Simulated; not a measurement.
Reactions of CH5BClN, SMILES `NCBCl`.

Gas-phase electronic energies from the program, PBE0-D4/def2-TZVP geometries. CBS: MP2 limit from def2 TZ/QZ plus the TZ coupled-cluster correction, frozen cores. This one scheme is used for every species. DFT in def2-TZVPP. For Ge outer-core shells are correlated without core-valence functions, which leaves a few kJ/mol of doubt a bond. Scalar relativity is left out up to krypton. Each species was taken in one conformer, which may not be the lowest.

```csv
reaction,CCSD/CBS(def2) (kcal/mol),B2PLYP (kcal/mol)
`NCBCl` + NH₃ → `NBCl` + CH₃NH₂,-30.7,-32.1
`NCBCl` + `BC` → `CBCN` + `BCl`,0.8,0.9
`NCBCl` + `OC(F)(F)F` → `FC(F)(F)OBCl` + CH₃NH₂,-26.3,-27.1
`NCBCl` + `B[O][GeH3]` → `BBCl` + `NC[O][GeH3]`,52.0,52.3
`NCBCl` + CH₃SH → `CSBCl` + CH₃NH₂,-18.9,-20.1
`NCBCl` + H₂O → `OCBCl` + NH₃,3.9,2.6
`NCBCl` + H–F → `NCF` + `BCl`,12.6,9.4
`NCBCl` + `O[SiH3]` → `[SiH3]OBCl` + CH₃NH₂,-32.7,-33.5
```

Problem. Give the CCSD(T)/CBS values in the same order. (An estimate is asked.)

Solution. Computed: -30.4, 0.9, -26.1, 52.3, -19.7, 3.9, 13.0, -32.5 kcal/mol.

Largest T1 diagnostic: 0.013, for `B[O][GeH3]`.

Wall-clock times of runs on species here (2 to 12 atoms): PBE0-D4/def2-TZVPP single point (20 runs), 0.15 to 4.2 s each; PBE0-D4/def2-TZVP vibrational analysis (18 runs), 0.8 s to 3.2 min each. They ran on 2 to 4 threads of various AMD EPYC, Arm Neoverse and Intel Xeon processors (where recorded). Some hosts were shared, so the times are rough. The program was a development build.
